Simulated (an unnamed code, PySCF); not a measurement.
CH3F2GaO, SMILES [F][Ga]([F])[O]C. Atoms are numbered in the order given.

```xyz
8

Ga     0.1835     0.2252     0.2111
F      1.5569     1.2271     0.5418
F     -1.0763     0.1356     1.4106
O      0.0580    -0.6792    -1.2884
C     -1.0597    -1.5053    -1.5817
H     -1.5509    -1.1449    -2.5013
H     -0.7142    -2.5378    -1.7586
H     -1.8104    -1.5244    -0.7721
```

The structure is a stationary point at r2SCAN-D4/def2-SVP. The structure was generated by enumeration; whether it is a known compound was not checked. One conformer was computed; it need not be the lowest.

Two levels are set side by side: PBE-D3(BJ)/def2-SVP (unnamed code) and r2SCAN-D4/def2-SVP (unnamed code). Each level has its own optimised geometry; the coordinates shown are those of the second. Frequencies come from the Hessian of PySCF at each geometry. Differences are taken from unrounded values.

| quantity | r2SCAN-D4 | PBE-D3(BJ) | PBE-D3(BJ) minus r2SCAN-D4 |
|---|---|---|---|
| mean bond length (Å) | 1.423 | 1.436 | 0.013 |
| bond Ga1–F2 (Å) | 1.732 | 1.750 | 0.018 |
| bond Ga1–F3 (Å) | 1.742 | 1.760 | 0.019 |
| bond Ga1–O4 (Å) | 1.756 | 1.777 | 0.022 |
| bond O4–C5 (Å) | 1.420 | 1.426 | 0.006 |
| bond C5–H6 (Å) | 1.103 | 1.112 | 0.009 |
| bond C5–H7 (Å) | 1.103 | 1.112 | 0.009 |
| bond C5–H8 (Å) | 1.104 | 1.112 | 0.008 |
| highest harmonic wavenumber (cm⁻¹) | 3106 | 3023 | -83 |
| mean harmonic wavenumber (cm⁻¹) | 1117 | 1084 | -34 |
| zero-point energy (kcal/mol) | 28.76 | 27.88 | -0.87 |
